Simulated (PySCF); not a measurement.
NbCp2(OMe)2, C12H16NbO2 (doublet state).
Bonds: Nb1–C2, Nb1–C3, Nb1–C4, Nb1–C5, Nb1–C6, Nb1–C12, Nb1–C13, Nb1–C14, Nb1–C15, Nb1–C16, Nb1–O22, Nb1–O27, C2–C3, C2–C6, C3–C4, C4–C5, C5–C6, C12–C13, C12–C16, C13–C14, C14–C15, C15–C16, O22–C23, O27–C28. Hydrogens: H7 on C2; H8 on C3; H9 on C4; H10 on C5; H11 on C6; H17 on C12; H18 on C13; H19 on C14; H20 on C15; H21 on C16; H24, H25, H26 on C23; H29, H30, H31 on C28.

Computed by this run: PySCF, PBE0-D3(BJ)/def2-SVP geometry optimisation, gas phase, def2 core potentials past Kr; unrestricted, density fitting, grid level 1; the optimiser is geomeTRIC in internal coordinates, started from a GFN2-xTB structure with every atom displaced at random (about 0.03 Å).

Step 15: E = -18320.6737 eV
```
atom  x, y, z in Å  |  force x, y, z in eV/Å
Nb1    -0.1125    0.2262   -0.1078    0.141   0.010   0.000
C2     -0.0070   -0.2258    2.2965   -0.058  -0.006  -0.034
C3     -1.2179   -0.7605    1.7681   -0.035   0.009  -0.011
C4     -2.0130    0.3374    1.3478   -0.017   0.000   0.006
C5     -1.2866    1.5382    1.5905    0.000  -0.028  -0.021
C6     -0.0606    1.1765    2.1949   -0.020  -0.003   0.035
H7      0.8431   -0.8036    2.6551   -0.007  -0.003   0.011
H8     -1.5029   -1.8110    1.7385    0.012   0.001   0.004
H9     -3.0187    0.2699    0.9375    0.006   0.008   0.001
H10    -1.6177    2.5509    1.3655    0.006   0.005   0.012
H11     0.7444    1.8608    2.4560    0.004   0.004  -0.023
C12    -1.8862   -0.5092   -1.6985   -0.022   0.018   0.013
C13    -0.6457   -0.8800   -2.2539    0.042   0.006   0.003
C14     0.0994    0.2990   -2.5038   -0.044  -0.007  -0.001
C15    -0.6949    1.4135   -2.1242   -0.036   0.010   0.050
C16    -1.9166    0.9114   -1.6164    0.001  -0.019   0.012
H17    -2.6739   -1.1899   -1.3773    0.004   0.000  -0.002
H18    -0.2951   -1.8984   -2.4118    0.002   0.001   0.001
H19     1.1227    0.3399   -2.8698   -0.001   0.003  -0.006
H20    -0.3954    2.4586   -2.1733   -0.004   0.000  -0.012
H21    -2.7397    1.5121   -1.2328   -0.005   0.000  -0.014
O22     1.4678    1.3965   -0.1345    0.010  -0.022  -0.048
C23     2.7702    1.1698    0.2701    0.022  -0.003   0.011
H24     2.9031    1.3695    1.3559   -0.004   0.001  -0.003
H25     3.4603    1.8450   -0.2701   -0.001  -0.002   0.000
H26     3.0795    0.1243    0.0877   -0.004   0.004  -0.003
O27     1.2460   -1.2234   -0.0891    0.017   0.069   0.012
C28     1.0776   -2.5688    0.1445   -0.012  -0.085   0.004
H29     0.8962   -2.7975    1.2172    0.002   0.006  -0.003
H30     1.9853   -3.1288   -0.1515    0.000   0.011   0.005
H31     0.2271   -3.0133   -0.4175    0.002   0.011   0.002
```

Step 16: E = -18320.6757 eV
```
atom  x, y, z in Å  |  force x, y, z in eV/Å
Nb1    -0.1122    0.2268   -0.1087    0.141  -0.006   0.028
C2     -0.0211   -0.2408    2.2965   -0.034   0.017  -0.012
C3     -1.2382   -0.7547    1.7640   -0.021   0.016  -0.020
C4     -2.0148    0.3571    1.3442    0.009  -0.015   0.017
C5     -1.2690    1.5460    1.5909   -0.036  -0.047  -0.017
C6     -0.0508    1.1622    2.1979   -0.024  -0.002   0.048
H7      0.8165   -0.8330    2.6606   -0.002  -0.004   0.002
H8     -1.5370   -1.8014    1.7348   -0.001   0.008  -0.010
H9     -3.0212    0.3031    0.9346   -0.002   0.024  -0.008
H10    -1.5835    2.5652    1.3713    0.005   0.002   0.005
H11     0.7624    1.8339    2.4662    0.011  -0.002  -0.029
C12    -1.8789   -0.5230   -1.6980   -0.009   0.013   0.008
C13    -0.6352   -0.8808   -2.2554    0.024   0.017  -0.016
C14     0.0977    0.3057   -2.5048   -0.039   0.009   0.000
C15    -0.7065    1.4122   -2.1219   -0.046   0.010   0.058
C16    -1.9221    0.8970   -1.6125   -0.018  -0.029  -0.004
H17    -2.6604   -1.2114   -1.3781    0.006  -0.001   0.001
H18    -0.2759   -1.8954   -2.4184    0.005   0.000   0.010
H19     1.1197    0.3590   -2.8731    0.000  -0.006  -0.005
H20    -0.4218    2.4614   -2.1711    0.013  -0.004  -0.015
H21    -2.7523    1.4883   -1.2297    0.000   0.006  -0.012
O22     1.4672    1.3966   -0.1329    0.006  -0.006  -0.066
C23     2.7729    1.1743    0.2624    0.028  -0.012  -0.001
H24     2.9116    1.3720    1.3477   -0.001   0.001   0.001
H25     3.4571    1.8531   -0.2811   -0.007  -0.004   0.006
H26     3.0852    0.1303    0.0751   -0.006   0.007   0.002
O27     1.2496   -1.2208   -0.0883    0.004   0.082   0.025
C28     1.0810   -2.5649    0.1501   -0.006  -0.105   0.022
H29     0.8838   -2.7897    1.2214    0.001   0.013  -0.018
H30     1.9948   -3.1244   -0.1280   -0.004   0.013  -0.002
H31     0.2402   -3.0145   -0.4222    0.001   0.008  -0.002
```

Question: Estimate the geometry and energy of step 17. (The exact step hangs on the optimiser's Hessian estimate; all steps are aligned on step 16, rigid shifts and turns removed.)

Answer: E = -18320.6779 eV, largest force 0.129 eV/Å
```
atom  x, y, z in Å  |  force x, y, z in eV/Å
Nb1    -0.1105    0.2283   -0.1079    0.119  -0.018   0.048
C2     -0.0405   -0.2577    2.2968   -0.012   0.029   0.013
C3     -1.2636   -0.7474    1.7576   -0.007   0.005  -0.021
C4     -2.0192    0.3793    1.3389    0.037  -0.019   0.027
C5     -1.2519    1.5538    1.5915   -0.069  -0.047  -0.013
C6     -0.0434    1.1454    2.2023   -0.013   0.007   0.043
H7      0.7825   -0.8663    2.6675    0.002  -0.002  -0.011
H8     -1.5779   -1.7895    1.7262   -0.014   0.009  -0.020
H9     -3.0256    0.3426    0.9275    0.001   0.032  -0.007
H10    -1.5473    2.5798    1.3778    0.003   0.001  -0.003
H11     0.7809    1.8020    2.4741    0.011  -0.006  -0.020
C12    -1.8692   -0.5385   -1.6946    0.008   0.000  -0.001
C13    -0.6212   -0.8798   -2.2543   -0.008   0.023  -0.035
C14     0.0955    0.3161   -2.5037   -0.031   0.025   0.002
C15    -0.7212    1.4119   -2.1152   -0.047   0.009   0.043
C16    -1.9296    0.8802   -1.6058   -0.029  -0.031  -0.020
H17    -2.6421   -1.2368   -1.3755    0.006  -0.005   0.003
H18    -0.2507   -1.8895   -2.4220    0.010   0.000   0.017
H19     1.1154    0.3842   -2.8752    0.002  -0.012  -0.001
H20    -0.4536    2.4655   -2.1659    0.027  -0.005  -0.014
H21    -2.7685    1.4602   -1.2252    0.006   0.009  -0.007
O22     1.4693    1.3959   -0.1344    0.003   0.011  -0.063
C23     2.7789    1.1762    0.2494    0.023  -0.016  -0.013
H24     2.9261    1.3736    1.3334    0.002   0.001   0.005
H25     3.4570    1.8565   -0.3000   -0.009  -0.003   0.009
H26     3.0912    0.1330    0.0582   -0.004   0.007   0.007
O27     1.2554   -1.2162   -0.0838   -0.014   0.051   0.044
C28     1.0865   -2.5605    0.1578    0.002  -0.074   0.024
H29     0.8676   -2.7813    1.2258    0.001   0.014  -0.024
H30     2.0086   -3.1168   -0.0977   -0.006   0.008  -0.007
H31     0.2596   -3.0149   -0.4302    0.000   0.001  -0.004
```

The energy changes by -0.0022 eV. The first-order estimate −F·Δx gives -0.0033 eV and the mean of the old and new forces, exact on a quadratic surface, -0.0022 eV. The step makes an angle of 85° with the force vector and moves no atom by more than 0.048 Å.

The cost below is that of the whole optimisation. Hardware: an AMD EPYC 9R45 with one thread, on a shared host. Cost: 65 min, 2.3 GiB resident at most.
